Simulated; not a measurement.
Starting geometry of a relaxation: [GeH2F]−, start shape: T-shaped, trans H/H.

```xyz
4

Ge    -0.4407     0.0000     0.0000
H     -0.4407     0.0000     1.5038
H     -0.4407     0.0000    -1.5038
F      1.3221     0.0000     0.0000
```
Charge -1, spin multiplicity 1.

Calculation: PBE/def2-TZVPD, restricted as run.

After 7 energy evaluations the energy has fallen by 0.76 eV and the intended bonds are there, in a shape that is planar with angles of 111°, 111° and 137°. The end point (C2v): first-order saddle, 1209i cm⁻¹. The lowest imaginary mode moves mainly H2, H3. The symmetry of the start probably held the run here.
Followed downhill from there, the structure relaxes by a further 2.35 eV and now the bonds are those of the previous point, in a shape that is pyramidal, angles summing to 281° (now against before: Ge–H 1.65 against 1.52 Å; F–Ge 1.89 against 1.84 Å; sorted bond angles differing by up to 47°). The end point (Cs): minimum.

Final distances Ge1–H2 1.645 Å, Ge1–H3 1.645 Å, Ge1–F4 1.891 Å; angles at Ge1 90, 95, 95°.

Bonds are judged by distance (1.2 times the sum of covalent radii, 1.32 for bridging hydrogen, 1.5 where pieces are held stiffly; atoms across a flat four-ring of two O, N, S or halogen bridges, and doubly bridged s-block atoms, are not joined).
